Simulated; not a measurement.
Species: the actinium ion Ac3+. Configuration: [Hg] 6p5.5 7p0.5 (fractional occupations, a model configuration).

All-electron calculation, scalar-relativistic Kohn-Sham, PW91, spin-polarised, spherical densities, finite nucleus; open shells are filled with parallel spins first (spin-orbit coupling, left out, can overturn this in heavy ions); Fermi nuclear charge, rms radius 5.6697 fm. Program: a radial shooting solver on a logarithmic mesh with Libxc functionals.

Energy parts (hartree):
| part | energy |
|---|---|
| total | -25691.8631 |
| kinetic | 29791.0460 |
| electron-nucleus | -64592.4930 |
| Hartree | 9555.6117 |
| exchange-correlation | -446.0278 |

Orbitals (lengths in bohr, moments of r in powers of bohr; r(90%) holds 90 % of the orbital's charge):
orbital  occ.  eigenvalue (hartree)       <r^4>  r(90%)
1s up       1             -3933.008   2.334e-07  0.0264
1s down     1             -3933.008   2.334e-07  0.0264
2s up       1             -726.9181  0.00003247  0.0939
2s down     1             -726.9178  0.00003247  0.0939
2p up       3             -610.9902  0.00002864  0.0909
2p down     3             -610.9896  0.00002864  0.0909
3s up       1             -181.9752    0.001149   0.228
3s down     1             -181.9747    0.001149   0.228
3p up       3             -149.4901    0.001339   0.238
3p down     3             -149.4896    0.001339   0.237
3d up       5             -119.7591    0.001031   0.223
3d down     5             -119.7586    0.001031   0.223
4s up       1             -45.90466     0.02373   0.483
4s down     1             -45.90382     0.02373   0.483
4p up       3             -35.27304     0.03252   0.524
4p down     3             -35.27216     0.03252   0.524
4d up       5             -24.05234     0.04156   0.559
4d down     5             -24.05138     0.04155   0.559
4f up       7             -11.98061     0.05180   0.590
4f down     7             -11.97958     0.05179   0.590
5s up       1             -10.56645      0.4568    1.01
5s down     1             -10.56425      0.4567    1.01
5p up       3              -7.35513      0.7565    1.15
5p down     3              -7.35295      0.7556    1.15
5d up       5              -3.86022       1.671    1.40
5d down     5              -3.85669       1.663    1.40
6s up       1              -2.38470       10.97    2.24
6s down     1              -2.37019       10.92    2.23
6p up       3              -1.60658       23.57    2.71
6p down   2.5              -1.58945       23.57    2.71
6d up       0              -0.83668       97.29    3.89
6d down     0              -0.82010       95.79    3.89
7s up       0              -0.80347       239.4    4.83
7s down     0              -0.78908       223.8    4.73
7p up     0.5              -0.60643       524.9    5.89

The highest occupied level is 7p up at -16.502 eV. The configuration is held as typed, so some empty levels lie below it. Summed over all electrons, <r^2> = 59.14 bohr^2, which gives a Langevin (diamagnetic) susceptibility term of -46.8 x 10^-6 cm^3/mol. The spin density at the nucleus is -5.363 e/bohr^3 (1s -0.647, 2s 0.205, 3s 0.229, 4s 0.122, 5s 0.384, 6s -5.656). The density falls to 0.001 e/bohr^3 at r = 4.16 bohr. The electron density at the nucleus is 5.31e+06 e/bohr^3 (large components only). Spin moment in Bohr magnetons: 1.

Timing: the calculation behind this took 0.32 s of wall time on one thread (processor not recorded).
